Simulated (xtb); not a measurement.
xtb input (GFN1-xTB):

```bash
xtb mol.xyz --gfn 1 --opt tight --chrg 0 --uhf 1
```
mol.xyz:
```
2

Au    -0.00000000    -0.00000000    -0.13274140
C      0.00000000     0.00000000     1.74776176
```

Output:

```
           -------------------------------------------------
          |                Calculation Setup                |
           -------------------------------------------------

           -------------------------------------------------
          |                 G F N 1 - x T B                 |
           -------------------------------------------------

        Reference                      10.1021/acs.jctc.7b00118
      * Hamiltonian:
        H0-scaling (s, p, d)           1.850000    2.250000    2.000000
        zeta-weighting                 0.000000
      * Dispersion:
        s8                             2.400000
        a1                             0.630000
        a2                             5.000000
        s9                             0.000000
      * Repulsion:
        kExp                           1.500000
        rExp                           1.000000
      * Coulomb:
        alpha                          2.000000
        third order                    atomic
        anisotropic                    false
      * Halogen bond correction:
        rad-scale                      1.300000
        damping                        0.440000

          ...................................................
          :                      SETUP                      :
          :.................................................:
          :  # basis functions                  14          :
          :  # atomic orbitals                  13          :
          :  # shells                            5          :
          :  # electrons                        15          :
          :  # halogen bonds                     0          :
          :  max. iterations                   250          :
          :  Hamiltonian                  GFN1-xTB          :
          :  restarted?                      false          :
          :  GBSA solvation                  false          :
          :  PC potential                    false          :
          :  electronic temp.          300.0000000     K    :
          :  accuracy                    1.0000000          :
          :  -> integral cutoff          0.2500000E+02      :
          :  -> integral neglect         0.1000000E-07      :
          :  -> SCF convergence          0.1000000E-05 Eh   :
          :  -> wf. convergence          0.2000000E-04 e    :
          :  Broyden damping             0.4000000          :
          :  net charge                          0          :
          :  unpaired electrons                  1          :
          ...................................................

 iter      E             dE          RMSdq      gap      omega  full diag
   1     -5.8022311 -0.580223E+01  0.860E+00    0.00       0.0  T
   2     -5.7994990  0.273209E-02  0.453E+00    0.00       1.0  T
   3     -5.7338824  0.656167E-01  0.647E+00    0.00       1.0  T
   4     -5.8067709 -0.728885E-01  0.566E-01    0.00       1.0  T
   5     -5.8068643 -0.934276E-04  0.362E-01    0.00       1.0  T
   6     -5.8070308 -0.166549E-03  0.322E-02    0.00       2.2  T
   7     -5.8070312 -0.358591E-06  0.265E-02    0.00       2.7  T
[...]
         9        0.5000           -0.3256627              -8.8617 (LUMO)
        10                         -0.2327050              -6.3322
        11                         -0.1572916              -4.2801
        12                         -0.1572916              -4.2801
        13                          0.2509826               6.8296
      -------------------------------------------------------------
                  HL-Gap            0.0000000 Eh            0.0000 eV
             Fermi-level           -0.3319510 Eh           -9.0328 eV

 SCC (total)                   0 d,  0 h,  0 min,  0.001 sec
 SCC setup                      ...        0 min,  0.000 sec (  3.839%)
 Dispersion                     ...        0 min,  0.000 sec (  0.660%)
 classical contributions        ...        0 min,  0.000 sec (  0.224%)
 integral evaluation            ...        0 min,  0.000 sec ( 43.637%)
 iterations                     ...        0 min,  0.000 sec ( 12.056%)
 molecular gradient             ...        0 min,  0.000 sec ( 33.348%)
 printout                       ...        0 min,  0.000 sec (  5.513%)

         :::::::::::::::::::::::::::::::::::::::::::::::::::::
         ::                     SUMMARY                     ::
         :::::::::::::::::::::::::::::::::::::::::::::::::::::
         :: total energy              -5.791556608721 Eh    ::
         :: gradient norm              0.000611082764 Eh/a0 ::
         :: HOMO-LUMO gap              0.000000000000 eV    ::
         ::.................................................::
         :: SCC energy                -5.818363279030 Eh    ::
         :: -> electrostatic           0.017682958367 Eh    ::
         :: repulsion energy           0.027163205458 Eh    ::
         :: dispersion energy         -0.000356535148 Eh    ::
         :: halogen bond corr.         0.000000000000 Eh    ::
         :: add. restraining           0.000000000000 Eh    ::
         :: total charge               0.000000000001 e     ::
         :::::::::::::::::::::::::::::::::::::::::::::::::::::

           -------------------------------------------------
          |                Property Printout                |
           -------------------------------------------------

    * Orbital Energies and Occupations

         #    Occupation            Energy/Eh            Energy/eV
      -------------------------------------------------------------
         1        2.0000           -0.5058409             -13.7646
         2        2.0000           -0.4337066             -11.8018
         3        2.0000           -0.4337066             -11.8018
         4        2.0000           -0.4253301             -11.5738
         5        2.0000           -0.4182884             -11.3822
         6        2.0000           -0.4182884             -11.3822
         7        2.0000           -0.3501573              -9.5283
         8        0.5000           -0.3256627              -8.8617 (HOMO)
         9        0.5000           -0.3256627              -8.8617 (LUMO)
        10                         -0.2327050              -6.3322
        11                         -0.1572916              -4.2801
        12                         -0.1572916              -4.2801
        13                          0.2509826               6.8296
      -------------------------------------------------------------
                  HL-Gap            0.0000000 Eh            0.0000 eV
             Fermi-level           -0.3319510 Eh           -9.0328 eV

  Mulliken/CM5 charges         n(s)   n(p)   n(d)
     1Au    0.21045  0.28881   1.265  0.376  9.149
     2C    -0.21045 -0.28881   1.673  2.537  0.000

Wiberg/Mayer (AO) data.
largest (>0.10) Wiberg bond orders for each atom

 ---------------------------------------------------------------------------
     #   Z sym  total        # sym  WBO       # sym  WBO       # sym  WBO
 ---------------------------------------------------------------------------
     1  79 Au   2.272 --     2 C    2.272
     2   6 C    2.272 --     1 Au   2.272
 ---------------------------------------------------------------------------

Topologies differ in total number of bonds
Writing topology from bond orders to xtbtopo.mol

 dipole moment from electron density (au)
     X       Y       Z
  -0.0000   0.0000  -1.9341  total (Debye):    4.916

           -------------------------------------------------
          |                Geometry Summary                 |
           -------------------------------------------------

      molecular mass/u    :      208.9773047
   center of mass at/Å    :        0.0000000       0.0000000       0.0011310
  moments of inertia/u·Å² :        0.0000000E+00   0.3758927E+02   0.3758927E+02
rotational constants/cm⁻¹ :             Infinity   0.4484692E+00   0.4484692E+00

 * 1 selected distances

     #   Z          #   Z                                           value/Å
     0   0          0   0                                         0.0000000 (max)

 * 0 distinct bonds (by element types)

   Z      Z             #   av. dist./Å        max./Å        min./Å

optimized geometry written to: xtbopt.xyz

           -------------------------------------------------
          | TOTAL ENERGY               -5.791556608721 Eh   |
Note: The following floating-point exceptions are signalling: IEEE_DIVIDE_BY_ZERO IEEE_DENORMAL
normal termination of xtb
          | GRADIENT NORM               0.000611082764 Eh/α |
          | HOMO-LUMO GAP               0.000000000000 eV   |
           -------------------------------------------------

------------------------------------------------------------------------
------------------------------------------------------------------------
 total:
 SCF:
 ANC optimizer:
```
